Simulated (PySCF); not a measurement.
# Effect of structural changes

Computed with TDA LC-wPBE/def2-SVP excited states, vertical, gas phase in PySCF 2.14.0. Geometry: GFN2-xTB.

Each molecule in one low-energy conformer. The parent is O=Cc1ccc2cccccc1-2.

Problem. How does the vertical S1–T1 gap change along this series?
- O=Cc1ccc2cccccc1-2 (base)
- O=Cc1cc(F)c2cccccc1-2 (H replaced by F)
- COc1cc(C=O)c2cccccc1-2 (H replaced by OCH3)

Solution. 
```
              molecule  S1 (eV)    S1 from  f(S1)  T1 (eV)    T1 from  S1 − T1 (eV)  S0–T1 spin-orbit coupling (cm⁻¹)  S1–T1 spin-orbit coupling (cm⁻¹)
    O=Cc1ccc2cccccc1-2     2.78  HOMO→LUMO  0.014     2.27  HOMO→LUMO          0.50                              0.03                              0.01
 O=Cc1cc(F)c2cccccc1-2     2.52  HOMO→LUMO  0.016     1.98  HOMO→LUMO          0.54                              0.04                              0.01
COc1cc(C=O)c2cccccc1-2     2.40  HOMO→LUMO  0.016     1.85  HOMO→LUMO          0.55                              0.07                              0.01
```
The vertical S1–T1 gap is lowest for O=Cc1ccc2cccccc1-2 and highest for COc1cc(C=O)c2cccccc1-2.

Time and hardware: 3 timed runs behind this (inputs of 20 to 24 atoms) took 70 s to 3.1 min of wall time each, on one thread of Arm Neoverse V1 or Arm Neoverse V2. The hosts were shared with other jobs, which can slow a run.
